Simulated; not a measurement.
System: SiH$_{3}$Se, charge 0, doublet. SiH3Se (SMILES [SiH2][SeH], doublet).
B3LYP-D3(BJ)/def2-TZVP minimum from the program:
```
Si
H 1 1.4863
H 1 1.4893 2 109.92
Se 1 2.2913 2 104.47 3 118.73
H 4 1.4721 1 93.54 2 -169.34
```
Charge 0, spin multiplicity 2.

Quantity: atomisation energy (electronic, to ground-state atoms), in kJ/mol. Radicals and triplets start from unrestricted determinants; spin-orbit coupling is neglected. Cores are frozen in correlated methods (noble-gas shells, and filled d and f shells in the p block). No relativity. CBS(X,Y): correlation extrapolated as X^-3, Hartree-Fock from the larger set. A bracket is a step between two methods taken in the basis named. Where a partner has so few electrons that a lower coupled-cluster level is exact, that level stands in.

CCSD(T)/CBS(def2-TZVPP,def2-QZVPP) + [CCSDT(Q) - CCSD(T)]/def2-TZVPP gives 1231.9 kJ/mol.

Task: What does PBE/def2-TZVPD give here, and how do the other levels compare?

Result: PBE gives 1229.2 kJ/mol, 2.7 kJ/mol below it. Differences of the others: r2SCAN/def2-TZVPD 17.0; B3LYP/def2-TZVPD -10.4; PBE0/def2-TZVPD -13.1; wB97M-V/def2-TZVPD -9.8; CCSD(T)/CBS(def2-TZVPP,def2-QZVPP) -1.1 kJ/mol.
